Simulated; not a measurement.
C2HFTe, SMILES `FC#C[TeH]`, relaxed with RKS PBE-D4/def2-SVP in the Gaussian-basis code of the program from a rough embedded geometry. The force threshold is 0.03 eV/Å; the program also tests the step.

Total charge 0; spin multiplicity 1. Te takes the def2 core potential.

Start:

```xyz
5

F     1.755    1.658   -1.203
C     0.959    0.799   -0.445
C     0.277    0.023    0.234
Te   -0.863   -1.268    1.266
H    -2.128   -1.212    0.148
```

```tsv
step	energy (eV)	largest force (eV/Å)	largest move (Å)
1	-12087.7521	3.256	0.000
2	-12087.9884	1.582	0.047
3	-12088.0326	0.633	0.042
4	-12088.0395	0.089	0.012
5	-12088.0415	0.082	0.029
6	-12088.0421	0.039	0.031
7	-12088.0423	0.006	0.008
```

End:

```xyz
5

F     1.756    1.626   -1.115
C     0.992    0.819   -0.472
C     0.249    0.051    0.127
Te   -0.848   -1.244    1.266
H    -2.150   -1.251    0.194
```

It took 8.5 s on 2 threads of an Arm Neoverse V1 on a shared host, with 0.13 GiB of host memory at the peak.
